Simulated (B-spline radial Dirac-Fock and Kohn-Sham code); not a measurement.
**Scattering functions of At³⁺**

System: the At³⁺ ion, configuration 1s2 2s2 2p6 3s2 3p6 3d10 4s2 4p6 4d10 4f14 5s2 5p6 5d10 6s2 6p2, inside a Watson sphere of charge -3 and radius 1.6 Å (a model of the Madelung potential; inside it an electron's potential energy is raised by 27.0 eV).

These are calculated numbers from an atomic code on a B-spline grid; the model is Dirac-Fock orbitals of the configuration average with a finite nucleus. f₀ is the Fourier transform of the spherical electron density, S the Waller-Hartree incoherent function, and s = sin θ/λ. The electron scattering factor follows from the Mott-Bethe formula f_e = 0.023934 Å⁻¹·(Z − f₀)/s².

| s (Å⁻¹) | f₀ | S | f_e (Å) |
| --- | --- | --- | --- |
| 0 | 82.000 | 0.000 | – |
| 0.05 | 81.116 | 0.975 | 37.182 |
| 0.1 | 78.720 | 3.324 | 15.031 |
| 0.15 | 75.368 | 6.100 | 10.245 |
| 0.2 | 71.586 | 8.798 | 8.026 |
| 0.25 | 67.717 | 11.289 | 6.618 |
| 0.3 | 63.949 | 13.605 | 5.598 |
| 0.35 | 60.370 | 15.813 | 4.812 |
| 0.4 | 57.019 | 17.956 | 4.186 |
| 0.45 | 53.907 | 20.043 | 3.675 |
| 0.5 | 51.030 | 22.070 | 3.252 |
| 0.6 | 45.950 | 25.930 | 2.596 |
| 0.7 | 41.655 | 29.507 | 2.117 |
| 0.8 | 37.979 | 32.738 | 1.758 |
| 0.9 | 34.761 | 35.575 | 1.484 |
| 1 | 31.884 | 38.046 | 1.271 |
| 1.1 | 29.280 | 40.235 | 1.102 |
| 1.2 | 26.919 | 42.224 | 0.965 |
| 1.4 | 22.906 | 45.813 | 0.758 |
| 1.6 | 19.822 | 49.043 | 0.609 |
| 1.8 | 17.558 | 51.993 | 0.498 |
| 2 | 15.919 | 54.695 | 0.413 |
| 2.5 | 13.226 | 60.312 | 0.275 |
| 3 | 11.089 | 64.340 | 0.197 |
| 3.5 | 9.118 | 67.227 | 0.148 |
| 4 | 7.499 | 69.425 | 0.116 |
| 5 | 5.544 | 72.637 | 0.076 |
| 6 | 4.635 | 74.864 | 0.053 |

f₀ starts at the number of electrons, 82, and has fallen to half at s ≈ 0.72 Å⁻¹. The sum of ⟨r²⟩ over the electrons is 49.29 bohr². For an ion f_e diverges as s goes to zero, because of the net charge.
